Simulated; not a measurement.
Values are calculated unless marked as measured or tabulated.
W14+, 60 electrons, occupied as [Kr] 4d10 4f13 5s1 (not the ground configuration). Code: a radial shooting solver on a logarithmic mesh with Libxc functionals. Model: scalar-relativistic Kohn-Sham, LDA (Slater exchange, Perdew-Wang correlation), spin-polarised, spherical densities, finite nucleus; open shells are filled with parallel spins first (spin-orbit coupling, left out, can overturn this in heavy ions); Fermi nuclear charge, rms radius 5.3658 fm.

Local quantities along the radius. ELF = 1/(1 + alpha^2) is the electron localisation function; alpha = (tau - tau_W)/tau_unif compares the Pauli kinetic energy density with that of the uniform gas (summed over spins). tau is taken from the large components.

```
   r/bohr * ELF (the largest magnitude, 0.999, reaches the edge; | marks zero)
 0.001151 |                                                      *
 0.001511 |                                                      *
 0.001967 |                                                      *
 0.002562 |                                                      *
 0.003336 |                                                      *
 0.004378 |                                                      *
 0.005701 |                                                      *
 0.007423 |                                                     *
 0.009666 |                                                    *
  0.01269 |                                                 *
  0.01652 |                                      *
  0.02151 |                      *
  0.02801 |                 *
  0.03677 |                           *
  0.04788 |                                      *
  0.06234 |                                       *
  0.08118 |                          *
   0.1066 |                  *
   0.1387 |                                *
   0.1807 |                                       *
   0.2352 |                       *
   0.3063 |               *
   0.4021 |                                   *
   0.5236 |                                      *
   0.6817 |                           *
   0.8877 |            *
    1.165 |    *
    1.517 |*
    1.976 *
    2.572 *
```

On this mesh the ELF has minima near r = 0.028, 0.11, 0.27 bohr, which separate the shells, and maxima near 0.054 (0.74), 0.18 (0.72), 0.46 (0.71).

Self-consistent cycle (total energy in hartree, residual of the potential): 1: -15935.88174, 6e+01; 2: -16024.93814, 3e+01; 3: -16061.85393, 3e+00; 4: -16063.95267, 2e+00; 5: -16063.86688, 3e-01; 6: -16063.87380, 4e-02; 7: -16063.87415, 4e-03; 8: -16063.87417, 1e-03; 9: -16063.87418, 1e-04; 10: -16063.87418, 7e-05; 11: -16063.87418, 8e-05; 12: -16063.87418, 2e-07; 13: -16063.87418, 3e-08; 14: -16063.87418, 2e-09.

The run behind this needed 0.21 s (wall time) on one thread of Arm Neoverse V2. The host was shared, so the time is rough.
